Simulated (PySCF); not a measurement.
Positional isomers: quinoline silyl+mercapto. All species are isolated molecules in the gas phase. One relaxed conformer stands for each flexible species; it need not be the lowest. Strings in code marks are SMILES.

Calculation: PBE-D3(BJ)/def2-TZVP // PBE-D3(BJ)/def2-SVP (PySCF 2.14.0). 

A: `c1(c(c2cccnc2cc1)[SiH3])S` (C–C–S–H torsion 159°)
B: `c1ccnc2c1c([SiH3])ccc2S` (C–C–S–H torsion 180°)
C: `[SiH3]c1c(S)ccc2cccnc12` (C–C–S–H torsion 0°)
D: `c1c(S)c2cccnc2c([SiH3])c1` (C–C–S–H torsion 139°)
E: `[SiH3]c1cc(S)c2ccccc2n1` (C–C–S–H torsion 152°)
F: `c1ccc2cc(cc(c2n1)S)[SiH3]` (C–C–S–H torsion 180°)

Question: A design calls for the lowest HOMO in this set. Which member fits?

Answer: E (-5.76 eV); next is D (-5.67 eV).
